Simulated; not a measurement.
`S=C[CH2][GeH3]` + HI → `[GeH3][I]` + `CC=S`  (ligand exchange at a Ge–C bond)

Calculated with an electronic-structure code (gas phase, PBE0-D4/def2-TZVP geometries, no zero-point term in ΔE). CCSD(T)/CBS adds triple-zeta CCSD(T) − MP2 to the extrapolated MP2 energy (def2 sets, frozen cores). DFT in def2-TZVPP. B3LYP here is the variant with VWN-RPA as its local correlation; programs differ in this. HSE06 is defined as in plane-wave codes. def2 core potentials past Kr. For Ge, I outer-core shells are correlated without core-valence functions, which leaves a few kJ/mol of doubt a bond. Scalar relativity is left out up to krypton. One conformer a species, not always the lowest.

```json
{"level": "LDA (SPW92)", "ΔE (kJ/mol)": "-79.7", "difference from CCSD(T)/CBS": "8.3"}
{"level": "revPBE-D4", "ΔE (kJ/mol)": "-83.3", "difference from CCSD(T)/CBS": "4.7"}
{"level": "BLYP-D4", "ΔE (kJ/mol)": "-85.2", "difference from CCSD(T)/CBS": "2.8"}
{"level": "r2SCAN-D4", "ΔE (kJ/mol)": "-89.6", "difference from CCSD(T)/CBS": "-1.6"}
{"level": "B97M-V", "ΔE (kJ/mol)": "-86.0", "difference from CCSD(T)/CBS": "2.0"}
{"level": "PBE0-D4", "ΔE (kJ/mol)": "-91.4", "difference from CCSD(T)/CBS": "-3.4"}
{"level": "B3LYP-D4", "ΔE (kJ/mol)": "-90.0", "difference from CCSD(T)/CBS": "-2.0"}
{"level": "r2SCAN0-D4", "ΔE (kJ/mol)": "-93.6", "difference from CCSD(T)/CBS": "-5.6"}
{"level": "HSE06-D4", "ΔE (kJ/mol)": "-91.8", "difference from CCSD(T)/CBS": "-3.8"}
{"level": "BHLYP-D4", "ΔE (kJ/mol)": "-97.2", "difference from CCSD(T)/CBS": "-9.2"}
{"level": "ωB97X-V", "ΔE (kJ/mol)": "-91.4", "difference from CCSD(T)/CBS": "-3.4"}
{"level": "ωB97M-V", "ΔE (kJ/mol)": "-90.7", "difference from CCSD(T)/CBS": "-2.7"}
{"level": "B2PLYP", "ΔE (kJ/mol)": "-92.0", "difference from CCSD(T)/CBS": "-4.0"}
{"level": "PBE", "ΔE (kJ/mol)": "-90.2", "difference from CCSD(T)/CBS": "-2.2"}
{"level": "revPBE", "ΔE (kJ/mol)": "-93.3", "difference from CCSD(T)/CBS": "-5.3"}
{"level": "BLYP", "ΔE (kJ/mol)": "-92.7", "difference from CCSD(T)/CBS": "-4.7"}
{"level": "r2SCAN", "ΔE (kJ/mol)": "-90.8", "difference from CCSD(T)/CBS": "-2.8"}
{"level": "PBE0", "ΔE (kJ/mol)": "-94.5", "difference from CCSD(T)/CBS": "-6.5"}
{"level": "B3LYP", "ΔE (kJ/mol)": "-95.5", "difference from CCSD(T)/CBS": "-7.5"}
{"level": "r2SCANh", "ΔE (kJ/mol)": "-92.5", "difference from CCSD(T)/CBS": "-4.5"}
{"level": "r2SCAN0", "ΔE (kJ/mol)": "-94.9", "difference from CCSD(T)/CBS": "-6.9"}
{"level": "HSE06", "ΔE (kJ/mol)": "-94.7", "difference from CCSD(T)/CBS": "-6.7"}
{"level": "BHLYP", "ΔE (kJ/mol)": "-100.1", "difference from CCSD(T)/CBS": "-12.1"}
{"level": "CAM-B3LYP", "ΔE (kJ/mol)": "-92.3", "difference from CCSD(T)/CBS": "-4.3"}
{"level": "LC-ωPBE", "ΔE (kJ/mol)": "-91.8", "difference from CCSD(T)/CBS": "-3.8"}
{"level": "RPA@PBE/def2-TZVPP", "ΔE (kJ/mol)": "-77.8", "difference from CCSD(T)/CBS": "10.2"}
{"level": "HF/def2-SVP", "ΔE (kJ/mol)": "-109.6", "difference from CCSD(T)/CBS": "-21.6"}
{"level": "MP2/def2-SVP", "ΔE (kJ/mol)": "-89.5", "difference from CCSD(T)/CBS": "-1.5"}
{"level": "CCSD(T)/def2-SVP", "ΔE (kJ/mol)": "-88.8", "difference from CCSD(T)/CBS": "-0.8"}
{"level": "HF/def2-TZVPP", "ΔE (kJ/mol)": "-110.0", "difference from CCSD(T)/CBS": "-22.0"}
{"level": "MP2/def2-TZVPP", "ΔE (kJ/mol)": "-85.1", "difference from CCSD(T)/CBS": "2.9"}
{"level": "SCS-MP2/def2-TZVPP", "ΔE (kJ/mol)": "-87.4", "difference from CCSD(T)/CBS": "0.6"}
{"level": "CCSD/def2-TZVPP", "ΔE (kJ/mol)": "-85.8", "difference from CCSD(T)/CBS": "2.2"}
{"level": "CCSD(T)/def2-TZVPP", "ΔE (kJ/mol)": "-82.8", "difference from CCSD(T)/CBS": "5.2"}
{"level": "HF/def2-QZVPP", "ΔE (kJ/mol)": "-110.9", "difference from CCSD(T)/CBS": "-22.9"}
{"level": "MP2/def2-QZVPP", "ΔE (kJ/mol)": "-88.4", "difference from CCSD(T)/CBS": "-0.4"}
{"level": "SCS-MP2/def2-QZVPP", "ΔE (kJ/mol)": "-90.7", "difference from CCSD(T)/CBS": "-2.7"}
{"level": "HF/CBS(def2)", "ΔE (kJ/mol)": "-111.1", "difference from CCSD(T)/CBS": "-23.1"}
{"level": "MP2/CBS(def2)", "ΔE (kJ/mol)": "-90.3", "difference from CCSD(T)/CBS": "-2.3"}
{"level": "CCSD/CBS(def2)", "ΔE (kJ/mol)": "-91.0", "difference from CCSD(T)/CBS": "-3.0"}
{"level": "CCSD(T)/CBS", "ΔE (kJ/mol)": "-88.0", "difference from CCSD(T)/CBS": "0"}
```

Largest T1 diagnostic among the species: 0.016.

From BLYP to BHLYP (50 % exact exchange), in def2-TZVPP and without D4, ΔE moves by −7.4 kJ/mol. The D4 term adds +5.5 kJ/mol with B3LYP and +3.2 kJ/mol with PBE0; it sums over pairs of atoms, weighted by their polarisabilities, and B3LYP, whose exchange is more repulsive, gets the larger term.

CCSD(T)/CBS has its own doubt, a few kJ/mol and more with outer-core shells, so smaller differences from it don't rank the levels.

Wall-clock times of runs on species here (2 to 10 atoms): revPBE-D4/def2-TZVPP single point (4 runs), 0.3 to 1.6 s each; PBE0-D4/def2-TZVPP single point (4 runs), 0.35 to 5.5 s each; BHLYP-D4/def2-TZVPP single point (4 runs), 0.35 to 2.5 s each; wB97X-V/def2-TZVPP single point (4 runs), 0.9 to 13 s each; PBE0-D4/def2-TZVP relaxation (4 runs), 2 to 41 s each; PBE0-D4/def2-TZVP vibrational analysis (4 runs), 3.6 s to 2 min each. They ran on 2 to 4 threads of various Arm Neoverse and Intel Xeon processors (where recorded). Some hosts were shared with other jobs. The program was a development build.
